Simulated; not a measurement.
All-electron atom: Fr XXV in [Kr] 4d10 4f14 5s2 5p1. Method: non-relativistic Kohn-Sham, PBE, spin-polarised, spherical densities, point nucleus; open shells are filled with parallel spins first (spin-orbit coupling, left out, can overturn this in heavy ions); relativity is left out, which matters for an element this heavy; computed with a radial shooting solver on a logarithmic mesh with Libxc functionals.

Unscreened Slater integrals over Kohn-Sham orbitals (eV). They are taken over the spin-up orbitals.

F0(5p,5p): 31.436
F2(5p,5p): 17.034
F0(5p,5s): 31.837
G1(5p,5s): 22.128
F0(5p,4f): 38.575
F2(5p,4f): 12.336
G2(5p,4f): 3.6900
G4(5p,4f): 3.4823
F0(5p,4d): 38.405
F2(5p,4d): 12.650
G1(5p,4d): 3.5447
G3(5p,4d): 3.6083
F0(5s,5s): 32.261
F0(5s,4f): 39.340
G3(5s,4f): 3.7856
F0(5s,4d): 39.160
G2(5s,4d): 3.8303
F0(4f,4f): 65.409
F2(4f,4f): 33.858
F4(4f,4f): 21.890
F6(4f,4f): 15.948
F0(4f,4d): 63.665
F2(4f,4d): 31.747
F4(4f,4d): 20.578
G1(4f,4d): 34.516
G3(4f,4d): 23.044
G5(4f,4d): 16.699
F0(4d,4d): 62.899
F2(4d,4d): 32.243
F4(4d,4d): 21.793

Derived for the open shells (J is the average intra-shell exchange parameter used in DFT+U). 5p: J = F2/5 = 3.407 eV.

Time and hardware: the calculation behind this took 0.21 s of wall time on one thread (processor not recorded).
